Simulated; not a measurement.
The numbers below are computed, except where a source is named.
The gold ion Au2+, 77 electrons, occupied as [Xe] 4f14 5d9 (the NIST ground configuration).

Code: a radial shooting solver on a logarithmic mesh with Libxc functionals. Model: scalar-relativistic Kohn-Sham, PBE, spin-polarised, spherical densities, finite nucleus; open shells are filled with parallel spins first (spin-orbit coupling, left out, can overturn this in heavy ions); Fermi nuclear charge, rms radius 5.4371 fm.

Energy parts (eV):
part                       energy
total                  -517193.22
kinetic                 578344.73
electron-nucleus      -1284998.81
Hartree                 199300.10
exchange-correlation     -9839.24

Orbitals (lengths in bohr, moments of r in powers of bohr):
orbital  occ.  eigenvalue (eV)       <r^4>
1s up       1        -80763.17   4.249e-07
1s down     1        -80763.17   4.249e-07
2s up       1        -14268.70  0.00006227
2s down     1        -14268.62  0.00006227
2p up       3        -12342.45  0.00005052
2p down     3        -12342.39  0.00005052
3s up       1        -3384.420    0.002251
3s down     1        -3384.392    0.002251
3p up       3        -2825.387    0.002474
3p down     3        -2825.355    0.002474
3d up       5        -2227.104    0.001902
3d down     5        -2227.050    0.001902
4s up       1        -751.5653     0.05048
4s down     1        -751.4932     0.05048
4p up       3        -568.1719     0.06750
4p down     3        -568.1053     0.06749
4d up       5        -347.6601     0.09353
4d down     5        -347.5830     0.09345
4f up       7        -102.8885      0.1874
4f down     7        -102.7781      0.1863
5s up       1        -130.1614       1.348
5s down     1        -129.6658       1.343
5p up       3         -81.5911       2.520
5p down     3         -80.9793       2.513
5d up       5         -27.6573       12.04
5d down     4         -26.9844       12.34

The highest occupied level is 5d down at -26.984 eV. Spin moment in Bohr magnetons: 1. For comparison, the ionisation energy in NIST's Atomic Spectra Database is 30 eV (theoretical). In exact Kohn-Sham theory the highest level is minus the ionisation energy, but local and semilocal functionals leave it too shallow, through self-interaction and a potential that decays too fast; potentials with the right tail come closer. The spin density at the nucleus is -5.688 e/bohr^3 (1s -0.063, 2s -0.707, 3s 0.024, 4s 0.812, 5s -5.754). The density falls to 0.001 e/bohr^3 at r = 3.51 bohr.

Cost: the calculation behind this took 0.34 s of wall time on one thread (processor not recorded).
